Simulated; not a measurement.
# Nudged elastic band run: AlClH7NSSi2

Input:

```yaml
crystal:
  periodic: [false, false, false]
  atoms:
    - { symbol: "N", position_ang: [-1.141077, -0.200992, 0.398779] }
    - { symbol: Si, position_ang: [0.274962, 0.213227, -0.742182] }
    - { symbol: Si, position_ang: [2.027876, -1.232582, -0.521805] }
    - { symbol: Cl, position_ang: [-0.645691, -0.262008, -2.633665] }
    - { symbol: S, position_ang: [0.352876, 2.209388, -0.214633] }
    - { symbol: Al, position_ang: [-1.387186, 1.64786, 1.054392] }
    - { symbol: H, position_ang: [-0.920782, -0.924632, 1.128497] }
    - { symbol: H, position_ang: [-1.959586, -0.593831, -0.131458] }
    - { symbol: H, position_ang: [2.461417, -1.244269, 0.857123] }
    - { symbol: H, position_ang: [3.123793, -0.807355, -1.359821] }
    - { symbol: H, position_ang: [1.624933, -2.569793, -0.892369] }
    - { symbol: H, position_ang: [-2.722603, 2.108517, 0.551109] }
    - { symbol: H, position_ang: [-1.068531, 1.621569, 2.521033] }
basis:
  gaussian: { orbitals: STO-3G }
hamiltonian:
  xc: b3lyp
neb:
  order_check: false
  images: 5
  f_tol: 0.05
  max_iterations: 60
  final_atoms:
    - { symbol: "N", position_ang: [-1.07325394, -0.16056049, 0.56826632] }
    - { symbol: Si, position_ang: [0.17544342, 0.09538896, -0.79377669] }
    - { symbol: Si, position_ang: [2.00321841, -1.25345328, -0.57017546] }
    - { symbol: Cl, position_ang: [-0.94734198, -0.70167111, -2.45410589] }
    - { symbol: S, position_ang: [0.23058471, 2.15204592, -0.60174761] }
    - { symbol: Al, position_ang: [-1.32631523, 1.76441187, 0.94033389] }
    - { symbol: H, position_ang: [-0.72885191, -0.74274427, 1.37296852] }
    - { symbol: H, position_ang: [-1.9284114, -0.66291134, 0.21866502] }
    - { symbol: H, position_ang: [1.61248116, -2.64208728, -0.64999807] }
    - { symbol: H, position_ang: [2.61262604, -1.01700327, 0.71924139] }
    - { symbol: H, position_ang: [2.96180702, -0.95897496, -1.60918307] }
    - { symbol: H, position_ang: [-2.72935468, 2.10162019, 0.53158433] }
    - { symbol: H, position_ang: [-0.84223061, 1.99103808, 2.34292733] }
  initial_path:
    images:
      - { positions_ang: [[-1.141077, -0.200992, 0.398779], [0.274962, 0.213227, -0.742182], [2.027876, -1.232582, -0.521805], [-0.645691, -0.262008, -2.633665], [0.352876, 2.209388, -0.214633], [-1.387186, 1.64786, 1.054392], [-0.920782, -0.924632, 1.128497], [-1.959586, -0.593831, -0.131458], [2.461417, -1.244269, 0.857123], [3.123793, -0.807355, -1.359821], [1.624933, -2.569793, -0.892369], [-2.722603, 2.108517, 0.551109], [-1.068531, 1.621569, 2.521033]] }
      - { positions_ang: [[-1.27084662, -0.4554089, 0.28117439], [0.09489032, 0.06081074, -0.81641661], [1.91281633, -1.10411461, -0.38983821], [-0.5422798, -0.50362824, -2.72915781], [0.09490613, 2.10485223, -0.4975364], [-1.09352249, 1.83187951, 1.10412618], [-1.10615592, -1.26949334, 0.74187516], [-2.1204887, -0.60944209, -0.23567507], [2.13683462, -1.39796107, 0.94650116], [2.90466237, -0.42507822, -0.80990863], [1.90101015, -2.25584428, -0.96196398], [-2.44513971, 2.12184973, 1.02672505], [-0.44628569, 1.86667755, 2.35509476]] }
      - { positions_ang: [[-1.40061623, -0.70982581, 0.16356978], [-0.08518136, -0.09160552, -0.89065122], [1.79775666, -0.97564722, -0.25787141], [-0.43886859, -0.74524849, -2.82465061], [-0.16306374, 2.00031645, -0.7804398], [-0.79985898, 2.01589901, 1.15386035], [-1.29152983, -1.61435467, 0.35525331], [-2.2813914, -0.62505319, -0.33989214], [1.81225224, -1.55165314, 1.03587932], [2.68553174, -0.04280145, -0.25999626], [2.1770873, -1.94189556, -1.03155895], [-2.16767642, 2.13518246, 1.50234111], [0.17595962, 2.11178611, 2.18915652]] }
      - { positions_ang: [[-1.53038585, -0.96424271, 0.04596517], [-0.26525303, -0.24402178, -0.96488582], [1.68269699, -0.84717983, -0.12590462], [-0.33545739, -0.98686873, -2.92014342], [-0.42103361, 1.89578068, -1.0633432], [-0.50619547, 2.19991852, 1.20359453], [-1.47690375, -1.95921601, -0.03136853], [-2.4422941, -0.64066428, -0.4441092], [1.48766986, -1.7053452, 1.12525748], [2.4664011, 0.33947533, 0.28991611], [2.45316445, -1.62794685, -1.10115393], [-1.89021314, 2.1485152, 1.97795716], [0.79820494, 2.35689466, 2.02321828]] }
      - { positions_ang: [[-1.37800855, -0.69634864, 0.22006555], [-0.11835422, -0.13088487, -0.90784944], [1.78953746, -0.98260431, -0.2739949], [-0.53941892, -0.89180286, -2.76479757], [-0.20382751, 1.98120243, -0.90947801], [-0.77956872, 2.05474963, 1.11584098], [-1.22755314, -1.55372543, 0.43674382], [-2.27099987, -0.64807997, -0.22318446], [1.52927362, -2.01759256, 0.53350563], [2.51514275, -0.1126842, 0.43302454], [2.62271198, -1.40495622, -1.27049698], [-2.16992698, 2.13288353, 1.49583288], [0.25139309, 2.23494246, 2.12978796]] }
      - { positions_ang: [[-1.22563124, -0.42845456, 0.39416594], [0.0285446, -0.01774795, -0.85081307], [1.89637794, -1.1180288, -0.42208518], [-0.74338045, -0.79673698, -2.60945173], [0.0133786, 2.06662418, -0.75561281], [-1.05294197, 1.90958075, 1.02808743], [-0.97820252, -1.14823485, 0.90485617], [-2.09970563, -0.65549566, -0.00225972], [1.57087739, -2.32983992, -0.05824622], [2.56388439, -0.56484374, 0.57613297], [2.7922595, -1.18196559, -1.43984002], [-2.44964083, 2.11725186, 1.01370861], [-0.29541876, 2.11299027, 2.23635764]] }
      - { positions_ang: [[-1.07325394, -0.16056049, 0.56826632], [0.17544342, 0.09538896, -0.79377669], [2.00321841, -1.25345328, -0.57017546], [-0.94734198, -0.70167111, -2.45410589], [0.23058471, 2.15204592, -0.60174761], [-1.32631523, 1.76441187, 0.94033389], [-0.72885191, -0.74274427, 1.37296852], [-1.9284114, -0.66291134, 0.21866502], [1.61248116, -2.64208728, -0.64999807], [2.61262604, -1.01700327, 0.71924139], [2.96180702, -0.95897496, -1.60918307], [-2.72935468, 2.10162019, 0.53158433], [-0.84223061, 1.99103808, 2.34292733]] }
```

Launched with:

```bash
$ dft run input.yaml --threads 1 --pin off --max-ram 2048MiB --backend cpu --events-out ev --progress --plain --runs-dir out
```

Output, in part (warnings, iteration lines, the closing report on the highest movable image, with atoms numbered from 0):

```
NEB end point (image 0): max|allowed force component| = 9.632e-3 eV/Å (the criterion of neb.relax_end_points is 1.000e-2)
NEB end point (image 6): max|allowed force component| = 1.255e-2 eV/Å (the criterion of neb.relax_end_points is 1.000e-2)
NEB iter   1: max|band force component| = 1.091e1 eV/Å  barrier→ = 3.3774 eV  barrier← = 3.3775 eV  Δτ_max = 0.2000 Å  (148 SCF iters)
NEB iter   2: max|band force component| = 1.626e0 eV/Å  barrier→ = 1.8640 eV  barrier← = 1.8641 eV  Δτ_max = 0.2000 Å  (132 SCF iters)
NEB iter   3: max|band force component| = 3.118e0 eV/Å  barrier→ = 1.7668 eV  barrier← = 1.7668 eV  Δτ_max = 0.1012 Å  (119 SCF iters)
NEB iter   4: max|band force component| = 1.099e0 eV/Å  barrier→ = 1.6491 eV  barrier← = 1.6492 eV  Δτ_max = 0.2000 Å  (122 SCF iters)
NEB iter   5: max|band force component| = 2.280e0 eV/Å  barrier→ = 1.3067 eV  barrier← = 1.3068 eV  Δτ_max = 0.1011 Å  (121 SCF iters)
NEB iter   6: max|band force component| = 1.029e0 eV/Å  barrier→ = 1.0655 eV  barrier← = 1.0655 eV  Δτ_max = 0.2000 Å  (121 SCF iters)
NEB iter   7: max|band force component| = 1.740e0 eV/Å  barrier→ = 0.5672 eV  barrier← = 0.5673 eV  Δτ_max = 0.1008 Å  (127 SCF iters)
NEB iter   8: max|band force component| = 9.727e-1 eV/Å  barrier→ = 0.4203 eV  barrier← = 0.4203 eV  Δτ_max = 0.2000 Å  (123 SCF iters)
NEB iter   9: max|band force component| = 9.011e-1 eV/Å  barrier→ = 0.2359 eV  barrier← = 0.2360 eV  Δτ_max = 0.1988 Å  (120 SCF iters)
NEB iter  10: max|band force component| = 1.174e0 eV/Å  barrier→ = 0.1777 eV  barrier← = 0.1778 eV  Δτ_max = 0.1004 Å  (119 SCF iters)
NEB iter  11: max|band force component| = 6.365e-1 eV/Å  barrier→ = 0.1122 eV  barrier← = 0.1123 eV  Δτ_max = 0.1004 Å  (121 SCF iters)
NEB iter  12: max|band force component| = 2.945e-1 eV/Å  barrier→ = 0.0869 eV  barrier← = 0.0869 eV  CI = image 3  Δτ_max = 0.2000 Å  (120 SCF iters)
NEB iter  13: max|band force component| = 2.754e-1 eV/Å  barrier→ = 0.0611 eV  barrier← = 0.0612 eV  CI = image 3  Δτ_max = 0.1003 Å  (119 SCF iters)
NEB iter  14: max|band force component| = 2.444e-1 eV/Å  barrier→ = 0.0494 eV  barrier← = 0.0495 eV  CI = image 3  Δτ_max = 0.1003 Å  (120 SCF iters)
NEB iter  15: max|band force component| = 1.977e-1 eV/Å  barrier→ = 0.0391 eV  barrier← = 0.0392 eV  CI = image 3  Δτ_max = 0.1003 Å  (121 SCF iters)
NEB iter  16: max|band force component| = 1.266e-1 eV/Å  barrier→ = 0.0305 eV  barrier← = 0.0305 eV  CI = image 3  Δτ_max = 0.1487 Å  (122 SCF iters)
NEB iter  17: max|band force component| = 1.180e-1 eV/Å  barrier→ = 0.0211 eV  barrier← = 0.0212 eV  CI = image 3  Δτ_max = 0.1388 Å  (120 SCF iters)
NEB iter  18: max|band force component| = 1.557e-1 eV/Å  barrier→ = 0.0162 eV  barrier← = 0.0162 eV  CI = image 3  Δτ_max = 0.0696 Å  (122 SCF iters)
NEB iter  19: max|band force component| = 5.493e-2 eV/Å  barrier→ = 0.0137 eV  barrier← = 0.0138 eV  CI = image 3  Δτ_max = 0.0554 Å  (124 SCF iters)
NEB iter  20: max|band force component| = 5.471e-2 eV/Å  barrier→ = 0.0117 eV  barrier← = 0.0118 eV  CI = image 3  Δτ_max = 0.0277 Å  (107 SCF iters)
NEB iter  21: max|band force component| = 5.956e-1 eV/Å  barrier→ = 0.0113 eV  barrier← = 0.0114 eV  CI = image 2  Δτ_max = 0.0277 Å  (113 SCF iters)
NEB iter  22: max|band force component| = 3.198e-2 eV/Å  barrier→ = 0.0119 eV  barrier← = 0.0120 eV  CI = image 3  Δτ_max = 0.0461 Å  (106 SCF iters)
NEB iter  23: max|band force component| = 8.534e-1 eV/Å  barrier→ = 0.0111 eV  barrier← = 0.0112 eV  CI = image 2  Δτ_max = 0.0554 Å  (24 SCF iters)
NEB iter  24: max|band force component| = 1.432e-1 eV/Å  barrier→ = 0.0123 eV  barrier← = 0.0123 eV  CI = image 3  Δτ_max = 0.0630 Å  (102 SCF iters)
NEB iter  25: max|band force component| = 6.700e-1 eV/Å  barrier→ = 0.0109 eV  barrier← = 0.0109 eV  CI = image 2  Δτ_max = 0.1104 Å  (116 SCF iters)
NEB iter  26: max|band force component| = 5.949e-1 eV/Å  barrier→ = 0.0110 eV  barrier← = 0.0111 eV  CI = image 3  Δτ_max = 0.0794 Å  (109 SCF iters)
NEB iter  27: max|band force component| = 4.851e-1 eV/Å  barrier→ = 0.0116 eV  barrier← = 0.0117 eV  CI = image 2  Δτ_max = 0.0674 Å  (117 SCF iters)
NEB iter  28: max|band force component| = 2.111e-2 eV/Å  barrier→ = 0.0107 eV  barrier← = 0.0108 eV  CI = image 2  Δτ_max = 0.0000 Å  (227 SCF iters)
Total energy: -46781.41312310 eV, -1719.1852226932 hartree
Atom 0 at    -1.095636    -0.197750     0.494023 Å, force    -0.004393    -0.021193     0.013723 eV/Å
Atom 1 at     0.215445     0.146538    -0.786701 Å, force     0.007830    -0.015884    -0.004897 eV/Å
Atom 2 at     2.039503    -1.208037    -0.533225 Å, force     0.011831     0.014442     0.007716 eV/Å
Atom 3 at    -0.823487    -0.553428    -2.541823 Å, force    -0.006811     0.005432    -0.006713 eV/Å
Atom 4 at     0.246827     2.187484    -0.464789 Å, force    -0.001604    -0.003932    -0.002188 eV/Å
Atom 5 at    -1.387327     1.698725     0.964513 Å, force    -0.008445     0.006666     0.005151 eV/Å
Atom 6 at    -0.781964    -0.823235     1.278692 Å, force    -0.001276     0.006143    -0.007787 eV/Å
Atom 7 at    -1.927664    -0.686561     0.076117 Å, force     0.003301     0.006592    -0.003833 eV/Å
Atom 8 at     1.916023    -1.905967     0.727448 Å, force    -0.000254     0.002295     0.000412 eV/Å
Atom 9 at     3.240886    -0.407302    -0.503234 Å, force     0.002631    -0.008799    -0.000916 eV/Å
Atom 10 at     2.130022    -2.178031    -1.599419 Å, force    -0.007721     0.005214     0.000800 eV/Å
Atom 11 at    -2.769914     2.047820     0.501259 Å, force     0.002536     0.001588     0.000126 eV/Å
Atom 12 at    -0.982314     1.844843     2.402138 Å, force     0.002375     0.001436    -0.001596 eV/Å
Dipole moment:     0.313260    -0.681877     0.500084 e Å
```

It converged. The band force fell under the threshold earlier too, but the program's further tests of the path sent the band on. A vibrational analysis at the climbing image gives one clearly imaginary mode, 43i cm⁻¹: a first-order saddle point. Limits of this set-up: minimal basis.

Final band (atoms are numbered from 1 in the order of the input):

```csv
image,path coordinate (Å),energy (eV),dihedral Cl4–Si2–Si3–H11 (°)
0,0.00,0.000,-45
1,0.87,0.005,-21
2,1.74,0.011,2
3,2.42,0.011,21
4,3.10,0.006,39
5,3.78,0.001,57
6,4.46,0.000,76
```

Run time: 5.6 min on 1 thread of Intel(R) Xeon(R) 6975P-C (Granite Rapids), with other jobs on the host, peak memory 0.17 GiB.
